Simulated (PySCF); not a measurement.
This PySCF input asks for the NMR shieldings of `[Br][Al]([Br])[c]1cccs1`, C4H3AlBr2S; the geometry comes from GFN2-xTB.

```python
import basis_set_exchange as bse
import numpy as np
from pyscf import gto, dft
from pyscf.prop import nmr

atoms = """
Br    3.396497    1.062510   -1.506412
Al    2.423416   -0.112941    0.149141
Br    3.608198   -1.226520    1.705074
C     0.474333   -0.126706    0.178757
C    -0.368302    0.502642   -0.710866
C    -1.733233    0.308559   -0.432309
C    -1.932173   -0.467634    0.667150
S    -0.464240   -0.975972    1.383995
H    -0.005901    1.088038   -1.541341
H    -2.530624    0.725136   -1.021762
H    -2.862544   -0.774440    1.102608
"""
names = dict.fromkeys(["Br", "Al", "C", "S", "H"], "pcSseg-1")
basis = {el: gto.basis.parse(bse.get_basis(n, elements=[el], fmt="nwchem")) for el, n in names.items()}
mol = gto.M(atom=atoms, basis=basis, charge=0, verbose=0)
mf = dft.RKS(mol, xc="PBE0")
mf.grids.level = 2
mf.grids.alignment = dft.numint.BLKSIZE   # the property module wants whole blocks of grid points
mf.conv_tol = 1e-9
mf.kernel()

calc = nmr.RKS(mf)   # GIAO
C = mf.mo_coeff
Co = C[:, mf.mo_occ > 0]
resp = mf.gen_response(singlet=True, hermi=2)
def vind(x):   # induced exchange potential for any number of trial vectors
    d = np.einsum("pi,xij,qj->xpq", C, 2 * x.reshape(-1, C.shape[1], Co.shape[1]), Co, optimize=True)
    return np.einsum("xpq,pi,qj->xij", resp(d - d.transpose(0, 2, 1)), C, Co, optimize=True).ravel()
mo1, _ = nmr.rhf.solve_mo1(calc, with_cphf=vind)
sigma = calc.kernel(mo1)
for i, s in enumerate(sigma):   # ppm
    w = np.linalg.eigvalsh((s + s.T) / 2)
    print("%2d %-2s iso %8.1f  s11 %8.1f  s22 %8.1f  s33 %8.1f" % (i, mol.atom_pure_symbol(i), w.mean(), *w))
```

**Question.** Give the expected output.

**Answer.** 
```
 0 Br iso   2609.6  s11   2329.5  s22   2599.6  s33   2899.8
 1 Al iso    371.2  s11    331.8  s22    381.6  s33    400.3
 2 Br iso   2595.5  s11   2323.7  s22   2569.9  s33   2892.8
 3 C  iso     41.2  s11    -24.9  s22      8.2  s33    140.3
 4 C  iso     38.3  s11    -55.1  s22     23.1  s33    146.9
 5 C  iso     54.7  s11    -27.2  s22     39.5  s33    151.7
 6 C  iso     40.3  s11    -52.9  s22     28.7  s33    145.0
 7 S  iso    224.2  s11     63.5  s22    219.1  s33    389.8
 8 H  iso     23.7  s11     18.8  s22     23.5  s33     28.9
 9 H  iso     24.2  s11     20.7  s22     25.2  s33     26.7
10 H  iso     23.9  s11     20.9  s22     23.2  s33     27.6
```

These numbers come from an equivalent density-fitted implementation of the same equations, which agrees with the script to about 0.01 ppm for H and up to a few tenths of a ppm for heavy atoms, so last digits may differ.

Relativistic effects, spin–orbit coupling among them, are left out; they matter for Br and for the light atoms bonded to it.

Size and cost of the density-fitted run: 213 basis functions, 43 s wall time on 1 thread of an Arm Neoverse V2, shared host; peak memory 0.94 GiB.
